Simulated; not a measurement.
Relaxation of `CN(C)c1cc(F)c(-c2cc(F)c(-c3cc(F)c(-c4cc(F)c(C#N)s4)s3)s2)s1` with RKS PBE-D4/def2-SVP.

```sh
$ dft run in.yaml --threads 2 --pin off --events-out ev --progress --plain --max-ram 22528MiB --backend cuda --devices 0, --max-vram 18GiB
```

```yaml
crystal:
  periodic: [false, false, false]
  atoms:
    - {symbol: C, position_ang: [-7.200550, -0.069220, -2.061660]}
    - {symbol: N, position_ang: [-6.521890, 0.314080, -0.845330]}
    - {symbol: C, position_ang: [-7.276920, 0.243560, 0.380090]}
    - {symbol: C, position_ang: [-5.170860, 0.227210, -0.807050]}
    - {symbol: C, position_ang: [-4.303900, 0.044090, -1.860970]}
    - {symbol: C, position_ang: [-2.967330, 0.065800, -1.449480]}
    - {symbol: F, position_ang: [-1.956420, -0.093350, -2.315160]}
    - {symbol: C, position_ang: [-2.751530, 0.255460, -0.103210]}
    - {symbol: C, position_ang: [-1.528140, 0.314050, 0.609280]}
    - {symbol: C, position_ang: [-1.348620, 0.533580, 1.958980]}
    - {symbol: C, position_ang: [-0.002250, 0.511690, 2.320520]}
    - {symbol: F, position_ang: [0.399180, 0.697650, 3.587130]}
    - {symbol: C, position_ang: [0.882700, 0.279120, 1.283990]}
    - {symbol: C, position_ang: [2.299630, 0.186510, 1.316960]}
    - {symbol: C, position_ang: [3.147510, 0.341370, 2.392960]}
    - {symbol: C, position_ang: [4.485030, 0.165320, 2.036100]}
    - {symbol: F, position_ang: [5.479190, 0.269470, 2.928780]}
    - {symbol: C, position_ang: [4.708210, -0.126900, 0.702720]}
    - {symbol: C, position_ang: [5.938160, -0.352690, 0.022840]}
    - {symbol: C, position_ang: [7.217720, -0.265500, 0.527080]}
    - {symbol: C, position_ang: [8.183590, -0.543360, -0.444000]}
    - {symbol: F, position_ang: [9.492330, -0.511180, -0.184650]}
    - {symbol: C, position_ang: [7.677560, -0.847620, -1.691490]}
    - {symbol: C, position_ang: [8.381630, -1.153350, -2.855490]}
    - {symbol: N, position_ang: [8.957900, -1.400390, -3.817060]}
    - {symbol: S, position_ang: [5.940720, -0.789900, -1.660930]}
    - {symbol: S, position_ang: [3.184780, -0.180100, -0.134460]}
    - {symbol: S, position_ang: [-0.005180, 0.084290, -0.200960]}
    - {symbol: S, position_ang: [-4.302050, 0.413540, 0.695530]}
    - {symbol: H, position_ang: [-6.789640, 0.485100, -2.904110]}
    - {symbol: H, position_ang: [-8.255030, 0.178280, -1.967840]}
    - {symbol: H, position_ang: [-7.105680, -1.141680, -2.261320]}
    - {symbol: H, position_ang: [-7.399560, -0.788980, 0.725850]}
    - {symbol: H, position_ang: [-6.765580, 0.812690, 1.155630]}
    - {symbol: H, position_ang: [-8.262240, 0.678900, 0.220150]}
    - {symbol: H, position_ang: [-4.588650, -0.100140, -2.884070]}
    - {symbol: H, position_ang: [-2.152970, 0.702360, 2.651110]}
    - {symbol: H, position_ang: [2.825300, 0.569480, 3.391100]}
    - {symbol: H, position_ang: [7.453840, -0.009250, 1.542450]}
basis:
  gaussian: {orbitals: def2-SVP, fitting: {mean_field: def2-universal-jkfit}}
hamiltonian: {xc: pbe, dispersion: d4}
scf: {lower_state_search: "off"}
output: {orbitals: {seedname: orbitals}}
relax: {f_tol: 0.03, max_steps: 70}
```

Run time 37 s (2 threads of AMD EPYC 7R13 on a shared host and a share (18 GiB) of an NVIDIA H100 80GB HBM3).

Positions (Å) and forces (eV/Å) at steps 1, 2, 3, 4, 5, 6, 7 of 8:

```xyz
39
step=1 energy=-76959.6180 eV
C    -7.201   -0.069   -2.062    0.296    0.162    0.373
N    -6.522    0.314   -0.845   -0.507    0.067    0.053
C    -7.277    0.244    0.380    0.205   -0.044   -0.357
C    -5.171    0.227   -0.807   -0.008    0.179    0.268
C    -4.304    0.044   -1.861    0.200   -0.133   -0.350
C    -2.967    0.066   -1.449    0.268   -0.041   -0.462
F    -1.956   -0.093   -2.315    0.098   -0.017   -0.033
C    -2.752    0.255   -0.103   -0.017    0.065    0.228
C    -1.528    0.314    0.609   -0.094   -0.073   -0.361
C    -1.349    0.534    1.959    0.039    0.033    0.176
C    -0.002    0.512    2.321    0.166    0.090    0.650
F     0.399    0.698    3.587    0.065    0.015    0.067
C     0.883    0.279    1.284    0.207   -0.059   -0.298
C     2.300    0.187    1.317   -0.292   -0.058   -0.297
C     3.148    0.341    2.393    0.197    0.036    0.242
C     4.485    0.165    2.036    0.383    0.048    0.434
F     5.479    0.269    2.929    0.102    0.006    0.027
C     4.708   -0.127    0.703    0.067   -0.088   -0.420
C     5.938   -0.353    0.023   -0.440   -0.023   -0.183
C     7.218   -0.266    0.527    0.327   -0.006    0.080
C     8.184   -0.543   -0.444    0.703    0.065    0.360
F     9.492   -0.511   -0.185   -0.031   -0.022   -0.066
C     7.678   -0.848   -1.691   -0.175   -0.074   -0.329
C     8.382   -1.153   -2.855   -1.379    0.619    2.388
N     8.958   -1.400   -3.817    1.806   -0.786   -3.011
S     5.941   -0.790   -1.661   -0.320   -0.062   -0.260
S     3.185   -0.180   -0.134   -0.103   -0.069   -0.398
S    -0.005    0.084   -0.201    0.117   -0.072   -0.430
S    -4.302    0.414    0.696   -0.051    0.027    0.583
H    -6.790    0.485   -2.904    0.193    0.287   -0.574
H    -8.255    0.178   -1.968   -0.618    0.151    0.000
H    -7.106   -1.142   -2.261    0.040   -0.642   -0.198
H    -7.400   -0.789    0.726   -0.106   -0.596    0.308
H    -6.766    0.813    1.156    0.203    0.363    0.520
H    -8.262    0.679    0.220   -0.557    0.270   -0.007
H    -4.589   -0.100   -2.884   -0.257   -0.132   -0.825
H    -2.153    0.702    2.651   -0.600    0.137    0.577
H     2.825    0.569    3.391   -0.276    0.177    0.750
H     7.454   -0.009    1.542    0.151    0.199    0.773
39
step=2 energy=-76959.8838 eV
C    -7.249   -0.059   -2.076    0.093    0.060    0.149
N    -6.573    0.311   -0.848   -0.204    0.009    0.042
C    -7.326    0.247    0.388    0.082   -0.023   -0.138
C    -5.210    0.236   -0.820   -0.007   -0.063    0.017
C    -4.340    0.030   -1.886    0.040    0.013   -0.174
C    -2.995    0.065   -1.467    0.086   -0.064   -0.141
F    -1.979   -0.103   -2.327    0.025    0.016    0.014
C    -2.778    0.258   -0.109    0.078   -0.014    0.018
C    -1.549    0.314    0.616   -0.107    0.010   -0.036
C    -1.364    0.535    1.979   -0.025    0.010    0.065
C    -0.005    0.510    2.338    0.031    0.038    0.245
F     0.403    0.699    3.603    0.018   -0.005   -0.009
C     0.886    0.276    1.293    0.113   -0.013   -0.062
C     2.313    0.183    1.329   -0.128    0.010   -0.017
C     3.171    0.342    2.414    0.090    0.010    0.134
C     4.517    0.167    2.047    0.103    0.041    0.174
F     5.517    0.274    2.934    0.026   -0.005   -0.012
C     4.743   -0.124    0.702    0.082   -0.027   -0.132
C     5.985   -0.347    0.021   -0.149   -0.002    0.010
C     7.276   -0.264    0.533    0.163    0.006    0.052
C     8.248   -0.546   -0.445    0.259    0.043    0.210
F     9.557   -0.521   -0.187   -0.054   -0.010   -0.042
C     7.742   -0.848   -1.706    0.051   -0.058   -0.190
C     8.455   -1.162   -2.877    0.127   -0.031   -0.162
N     9.048   -1.421   -3.861   -0.036    0.007    0.065
S     5.999   -0.787   -1.669   -0.232   -0.020   -0.155
S     3.208   -0.177   -0.127   -0.073   -0.054   -0.266
S    -0.016    0.087   -0.192    0.080   -0.061   -0.278
S    -4.335    0.399    0.692   -0.053    0.085    0.281
H    -6.835    0.506   -2.928    0.061    0.090   -0.156
H    -8.317    0.192   -1.987   -0.179    0.041   -0.005
H    -7.156   -1.143   -2.297    0.006   -0.179   -0.067
H    -7.441   -0.792    0.765   -0.019   -0.154    0.091
H    -6.821    0.843    1.168    0.061    0.117    0.137
H    -8.328    0.677    0.232   -0.160    0.070   -0.009
H    -4.632   -0.133   -2.923   -0.069   -0.022   -0.192
H    -2.176    0.708    2.686   -0.136    0.038    0.162
H     2.844    0.573    3.427   -0.075    0.041    0.183
H     7.513   -0.006    1.565    0.030    0.050    0.192
39
step=3 energy=-76959.9095 eV
C    -7.276   -0.055   -2.077    0.014    0.020    0.017
N    -6.597    0.298   -0.844   -0.054   -0.038    0.015
C    -7.347    0.246    0.397    0.022    0.001   -0.007
C    -5.229    0.222   -0.822    0.015    0.059   -0.083
C    -4.358    0.031   -1.899   -0.007   -0.052    0.009
C    -3.010    0.055   -1.474   -0.011    0.053   -0.008
F    -1.991   -0.102   -2.333   -0.005   -0.018    0.024
C    -2.790    0.250   -0.112    0.073    0.010   -0.042
C    -1.558    0.309    0.615   -0.083    0.004    0.063
C    -1.368    0.533    1.984   -0.014   -0.004   -0.026
C    -0.004    0.506    2.339   -0.003    0.019    0.016
F     0.411    0.695    3.602    0.000   -0.003   -0.026
C     0.888    0.271    1.288    0.048   -0.017    0.032
C     2.319    0.181    1.325   -0.049    0.006    0.077
C     3.181    0.340    2.416    0.017    0.007    0.004
C     4.531    0.172    2.044   -0.017   -0.005    0.016
F     5.533    0.279    2.929   -0.004    0.001   -0.020
C     4.758   -0.119    0.694    0.059   -0.001   -0.003
C     6.006   -0.343    0.018   -0.005    0.032    0.060
C     7.301   -0.260    0.539    0.013   -0.009   -0.002
C     8.279   -0.545   -0.437    0.011    0.002    0.028
F     9.586   -0.526   -0.177   -0.032   -0.007   -0.021
C     7.776   -0.849   -1.707    0.062    0.001   -0.010
C     8.496   -1.169   -2.874    0.035    0.004   -0.035
N     9.095   -1.433   -3.853   -0.027    0.006    0.052
S     6.026   -0.776   -1.679   -0.050   -0.014   -0.026
S     3.217   -0.179   -0.136   -0.015   -0.008   -0.074
S    -0.022    0.073   -0.199    0.033   -0.004   -0.083
S    -4.350    0.415    0.691   -0.028   -0.045    0.072
H    -6.858    0.520   -2.929   -0.004    0.001    0.005
H    -8.348    0.204   -1.988    0.007   -0.004   -0.001
H    -7.190   -1.141   -2.317   -0.005    0.015   -0.004
H    -7.450   -0.791    0.800    0.008    0.024    0.001
H    -6.847    0.868    1.169   -0.012    0.002   -0.009
H    -8.359    0.665    0.237    0.012   -0.014   -0.002
H    -4.654   -0.124   -2.943   -0.004   -0.010    0.022
H    -2.179    0.711    2.701    0.021   -0.004    0.001
H     2.851    0.570    3.435   -0.004   -0.002   -0.020
H     7.533   -0.001    1.579   -0.014   -0.005   -0.014
39
step=4 energy=-76959.9121 eV
C    -7.280   -0.046   -2.075   -0.014    0.004   -0.019
N    -6.601    0.298   -0.839    0.010   -0.035    0.018
C    -7.349    0.252    0.402   -0.039    0.014    0.022
C    -5.234    0.219   -0.820    0.021    0.058    0.002
C    -4.364    0.026   -1.897   -0.008   -0.049    0.001
C    -3.015    0.048   -1.474    0.002    0.038   -0.014
F    -1.998   -0.112   -2.334    0.005   -0.013    0.003
C    -2.792    0.242   -0.113    0.011    0.008   -0.004
C    -1.559    0.301    0.613   -0.024   -0.005    0.011
C    -1.366    0.526    1.980   -0.007   -0.003   -0.006
C    -0.001    0.502    2.332    0.011    0.011    0.006
F     0.416    0.693    3.593   -0.003   -0.001   -0.007
C     0.889    0.267    1.280    0.003   -0.011    0.000
C     2.319    0.180    1.318   -0.015   -0.009    0.010
C     3.180    0.341    2.408    0.006    0.009    0.013
C     4.530    0.174    2.038    0.005   -0.004    0.004
F     5.531    0.284    2.924    0.002    0.002   -0.007
C     4.760   -0.115    0.689    0.008   -0.001   -0.005
C     6.009   -0.339    0.017   -0.007    0.013    0.012
C     7.303   -0.262    0.543    0.007   -0.001    0.011
C     8.283   -0.547   -0.431    0.016    0.000    0.011
F     9.589   -0.533   -0.168   -0.009   -0.002    0.001
C     7.785   -0.845   -1.703    0.007    0.001   -0.010
C     8.512   -1.164   -2.866    0.018    0.001   -0.024
N     9.116   -1.429   -3.842   -0.009    0.002    0.023
S     6.034   -0.768   -1.682   -0.011   -0.007   -0.011
S     3.220   -0.178   -0.145    0.003    0.002   -0.016
S    -0.022    0.068   -0.207    0.005    0.004   -0.014
S    -4.350    0.403    0.695   -0.052   -0.028    0.018
H    -6.862    0.534   -2.922    0.005    0.008    0.001
H    -8.353    0.210   -1.987    0.009    0.002    0.014
H    -7.194   -1.131   -2.324    0.003    0.009    0.003
H    -7.424   -0.774    0.833    0.021   -0.028   -0.004
H    -6.881    0.908    1.164    0.045    0.020   -0.027
H    -8.373    0.632    0.226   -0.025    0.004   -0.003
H    -4.663   -0.130   -2.938   -0.001   -0.007   -0.007
H    -2.174    0.702    2.701    0.003    0.000   -0.001
H     2.847    0.569    3.427    0.001    0.000   -0.005
H     7.530   -0.006    1.584   -0.003   -0.003   -0.001
39
step=5 energy=-76959.9139 eV
C    -7.292   -0.034   -2.072   -0.014    0.003   -0.024
N    -6.607    0.295   -0.836    0.039   -0.020   -0.023
C    -7.347    0.259    0.410   -0.032    0.014    0.056
C    -5.240    0.219   -0.822   -0.021   -0.062    0.027
C    -4.373    0.010   -1.898   -0.012    0.045   -0.004
C    -3.023    0.043   -1.478   -0.008   -0.051    0.017
F    -2.006   -0.126   -2.336    0.001    0.014   -0.004
C    -2.798    0.235   -0.116   -0.010   -0.004    0.014
C    -1.565    0.294    0.608    0.013    0.008   -0.007
C    -1.367    0.518    1.975    0.007    0.003    0.000
C    -0.001    0.498    2.324    0.004   -0.019   -0.014
F     0.418    0.690    3.584   -0.005    0.001    0.003
C     0.888    0.260    1.271   -0.015    0.015   -0.006
C     2.318    0.176    1.309    0.014    0.013   -0.012
C     3.179    0.341    2.400   -0.009   -0.012   -0.005
C     4.529    0.177    2.031   -0.005    0.007   -0.013
F     5.530    0.290    2.917   -0.002   -0.001    0.003
C     4.763   -0.111    0.681   -0.017    0.005    0.002
C     6.015   -0.333    0.014    0.009   -0.016   -0.003
C     7.307   -0.263    0.549   -0.013    0.005   -0.001
C     8.292   -0.547   -0.421   -0.014   -0.006   -0.017
F     9.596   -0.539   -0.151    0.003    0.003    0.009
C     7.800   -0.838   -1.698   -0.012   -0.005    0.017
C     8.535   -1.157   -2.856   -0.014    0.009    0.016
N     9.145   -1.424   -3.827    0.012   -0.005   -0.012
S     6.047   -0.761   -1.685    0.025    0.016    0.010
S     3.222   -0.176   -0.156    0.008   -0.005    0.026
S    -0.027    0.065   -0.217   -0.007   -0.008    0.025
S    -4.358    0.385    0.697    0.004    0.035   -0.037
H    -6.877    0.558   -2.914    0.001   -0.004    0.011
H    -8.364    0.222   -1.975    0.015   -0.004    0.007
H    -7.208   -1.115   -2.336    0.001    0.019    0.006
H    -7.394   -0.761    0.863    0.010    0.027   -0.017
H    -6.881    0.942    1.153   -0.001   -0.015   -0.029
H    -8.381    0.615    0.235    0.026   -0.013    0.007
H    -4.674   -0.157   -2.937    0.004    0.011    0.007
H    -2.173    0.695    2.699    0.006   -0.001   -0.012
H     2.844    0.570    3.418    0.007   -0.004   -0.010
H     7.527   -0.014    1.592   -0.001   -0.001   -0.014
39
step=6 energy=-76959.9151 eV
C    -7.299   -0.027   -2.068   -0.010    0.000   -0.018
N    -6.610    0.290   -0.831    0.044   -0.020   -0.026
C    -7.344    0.263    0.417   -0.036    0.012    0.063
C    -5.243    0.210   -0.821   -0.022   -0.002    0.039
C    -4.378    0.005   -1.899   -0.004    0.005   -0.006
C    -3.028    0.031   -1.480    0.000   -0.004    0.000
F    -2.012   -0.135   -2.339    0.002    0.000   -0.007
C    -2.800    0.226   -0.119   -0.028    0.000    0.023
C    -1.566    0.287    0.603    0.034   -0.007   -0.028
C    -1.367    0.514    1.968    0.008   -0.001    0.015
C    -0.001    0.493    2.316    0.006    0.004   -0.011
F     0.419    0.687    3.575   -0.004    0.001    0.011
C     0.888    0.258    1.262   -0.025   -0.004   -0.015
C     2.318    0.176    1.301    0.023   -0.011   -0.034
C     3.176    0.341    2.392   -0.009    0.002   -0.001
C     4.527    0.180    2.025    0.006    0.000   -0.006
F     5.527    0.294    2.912    0.000    0.002    0.009
C     4.764   -0.109    0.676   -0.030   -0.002   -0.003
C     6.017   -0.331    0.014    0.006   -0.003   -0.029
C     7.307   -0.263    0.553   -0.008   -0.002    0.005
C     8.295   -0.547   -0.413   -0.004   -0.002   -0.014
F     9.598   -0.542   -0.138    0.010    0.002    0.015
C     7.809   -0.836   -1.692   -0.025    0.004    0.005
C     8.549   -1.154   -2.847   -0.007    0.001   -0.002
N     9.164   -1.420   -3.815    0.005    0.000    0.000
S     6.056   -0.752   -1.688    0.026    0.002    0.014
S     3.224   -0.178   -0.163    0.009    0.006    0.032
S    -0.029    0.055   -0.224   -0.013    0.007    0.033
S    -4.359    0.383    0.696    0.011    0.004   -0.035
H    -6.884    0.571   -2.906    0.001    0.000    0.003
H    -8.370    0.231   -1.966    0.003   -0.001    0.005
H    -7.218   -1.105   -2.341    0.002    0.008    0.003
H    -7.375   -0.751    0.887    0.005    0.035   -0.018
H    -6.883    0.964    1.147   -0.013   -0.023   -0.028
H    -8.383    0.601    0.241    0.031   -0.012    0.012
H    -4.681   -0.156   -2.938    0.003    0.000   -0.004
H    -2.171    0.691    2.694   -0.007    0.000   -0.005
H     2.840    0.569    3.409    0.005    0.001    0.004
H     7.523   -0.015    1.597    0.005   -0.001    0.000
39
step=7 energy=-76959.9158 eV
C    -7.306   -0.021   -2.063   -0.002    0.001   -0.001
N    -6.612    0.285   -0.827    0.024   -0.014   -0.014
C    -7.340    0.268    0.426   -0.015    0.003    0.035
C    -5.246    0.203   -0.820   -0.016    0.022    0.022
C    -4.383    0.000   -1.900    0.003   -0.011   -0.005
C    -3.033    0.022   -1.484    0.002    0.007   -0.007
F    -2.018   -0.144   -2.345    0.001   -0.004   -0.005
C    -2.802    0.218   -0.124   -0.021    0.005    0.010
C    -1.567    0.280    0.596    0.026   -0.007   -0.024
C    -1.367    0.509    1.961    0.004    0.003    0.015
C    -0.001    0.490    2.308    0.001   -0.003   -0.001
F     0.419    0.687    3.567   -0.001    0.002    0.007
C     0.887    0.253    1.254   -0.013    0.001   -0.012
C     2.317    0.173    1.293    0.015   -0.005   -0.027
C     3.174    0.341    2.386   -0.006    0.001    0.004
C     4.526    0.182    2.020    0.008    0.002   -0.001
F     5.523    0.298    2.909    0.000    0.001    0.007
C     4.764   -0.108    0.672   -0.017   -0.002   -0.004
C     6.019   -0.329    0.013    0.001   -0.009   -0.021
C     7.307   -0.264    0.557   -0.003    0.003    0.004
C     8.299   -0.547   -0.404    0.003   -0.003   -0.005
F     9.600   -0.544   -0.124    0.005    0.002    0.009
C     7.818   -0.831   -1.687   -0.013    0.000    0.001
C     8.562   -1.147   -2.839    0.001   -0.004   -0.013
N     9.182   -1.413   -3.805   -0.002    0.004    0.010
S     6.065   -0.746   -1.689    0.011    0.006    0.006
S     3.226   -0.180   -0.169    0.003    0.002    0.017
S    -0.030    0.048   -0.231   -0.010    0.002    0.019
S    -4.358    0.382    0.693    0.008   -0.011   -0.010
H    -6.893    0.582   -2.898    0.000    0.002   -0.001
H    -8.376    0.237   -1.954   -0.003   -0.001    0.001
H    -7.228   -1.098   -2.344    0.001    0.001    0.000
H    -7.362   -0.740    0.906    0.001    0.023   -0.011
H    -6.879    0.980    1.144   -0.011   -0.013   -0.014
H    -8.382    0.599    0.251    0.015   -0.005    0.005
H    -4.689   -0.161   -2.939    0.001   -0.003   -0.005
H    -2.171    0.686    2.687   -0.008    0.000   -0.001
H     2.836    0.569    3.402    0.002    0.001    0.006
H     7.519   -0.020    1.603    0.005    0.000    0.004
```

Single mean-field runs in def2-SVP are fitted with def2-universal-jkfit.
